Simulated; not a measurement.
A set of 12 reactions (group exchange), with CCSD(T)/CBS values in kJ/mol:

```tsv
reaction	ΔE
`N[Si](F)([SiH3])Cl` + SiH₄ → `F[Si]([SiH3])([SiH3])Cl` + NH₃	72.9
`N[SiH](F)S` + CH₄ → `C[SiH](N)S` + H–F	155.5
`CC(=O)[O][Ge]([F])([F])[F]` + `CC(=O)Br` → `[F][Ge]([F])([F])[Br]` + `CC(=O)OC(C)=O`	-20.1
`O[SiH](O)C[SiH2]Cl` + `FI` → `O[Si](O)(F)C[SiH2]Cl` + HI	-321.4
`C[Si](F)(F)Cl` + `C=O` → `C[Si](F)(F)C=O` + HCl	126.7
`C=C(N)CI` + CH₃NH₂ → `C=C(N)CN` + `CI`	-6.1
`N[SiH](F)[SiH2][SiH3]` + BH₃ → `B[SiH2][SiH](N)F` + SiH₄	15.5
`[GaH2][I]` + `FC[SiH3]` → `[SiH3][CH2][GaH2]` + `FI`	179.4
`CB[CH](F)[AlH2]` + CH₄ → `C[CH](F)[AlH2]` + `BC`	80.5
`O=CB[SiH3]` + `[SiH3]Br` → `[SiH3][SiH2]Br` + `BC=O`	-12.6
`C=C=CCCl` + `CC` → `C=C=CCC` + `CCl`	2.6
`[OH][Al]([F])[SeH]` + `C[SiH3]` → `[OH][Al]([F])[CH2][SiH3]` + H₂Se	99.3
```

Isolated molecules relaxed with PBE0-D4/def2-TZVP; ΔE leaves out vibrations. CCSD(T)/CBS adds triple-zeta CCSD(T) − MP2 to the extrapolated MP2 energy (def2 sets, frozen cores). This one scheme is used for every species. DFT in def2-TZVPP. B3LYP here is the variant with VWN-RPA as its local correlation; programs differ in this. Elements past krypton have def2 core potentials. For Br, Ga, Ge, I, Se outer-core shells are correlated without core-valence functions, which leaves a few kJ/mol of doubt a bond. Scalar relativity is left out up to krypton. One conformer a species, not always the lowest. Close contacts that the SMILES don't draw, and that count in the energies: Ge···O 2.15 Å in `CC(=O)[O][Ge]([F])([F])[F]`.

(1) Give the mean, mean absolute and largest difference (level minus CCSD(T)/CBS, kJ/mol) for: r2SCAN-D4, PBE0-D4, B3LYP-D4, ωB97X-V, B2PLYP, r2SCAN, PBE0, HF/def2-TZVPP, CCSD/def2-TZVPP, CCSD(T)/def2-TZVPP, HF/def2-QZVPP, MP2/def2-QZVPP, SCS-MP2/def2-QZVPP, HF/CBS(def2). (Estimate.)

The largest T1 diagnostic in the set is 0.021, for `BC=O` (customary mark 0.02).

CCSD(T)/CBS is a level of theory with its own doubt, and the functionals carry their triple-zeta basis error, so these figures describe this set and don't rank the functionals.

Answers

(1) Computed: 
```
             level  mean  mean absolute  largest
         r2SCAN-D4   3.4            5.0     16.4
           PBE0-D4   0.3            4.5     12.5
          B3LYP-D4   0.5            3.8     12.1
           ωB97X-V  -0.4            3.9     -7.8
            B2PLYP   1.5            3.9     11.5
            r2SCAN   3.6            5.2     15.3
              PBE0   0.7            4.2     14.9
     HF/def2-TZVPP  -0.8           19.9    -57.0
   CCSD/def2-TZVPP  -1.0            5.1     14.7
CCSD(T)/def2-TZVPP   0.1            3.1    -10.2
     HF/def2-QZVPP  -0.7           18.9    -56.9
    MP2/def2-QZVPP   1.9            4.4    -14.3
SCS-MP2/def2-QZVPP   1.3            3.5    -10.2
      HF/CBS(def2)  -0.7           18.8    -56.8
```

Wall times of runs on species here (2 to 13 atoms): PBE0-D4/def2-TZVPP single point (45 runs), 0.15 to 8 s each on 2 to 4 threads, plus one NVIDIA H100 GPU for 4 of the runs; wB97X-V/def2-TZVPP single point (45 runs), 0.4 to 16 s each on 2 to 4 threads, plus one NVIDIA H100 GPU for 4 of the runs; PBE0-D4/def2-TZVP relaxation (45 runs), 0.65 to 85 s each on 2 to 4 threads, plus one NVIDIA H100 GPU for 4 of the runs; PBE0-D4/def2-TZVP vibrational analysis (36 runs), 1.2 s to 4.3 min each on 2 to 4 threads, plus one NVIDIA H100 GPU for 2 of the runs. They ran on various AMD EPYC, Arm Neoverse and Intel Xeon processors (where recorded). Some hosts and some GPUs were shared with other jobs. The program was a development build.
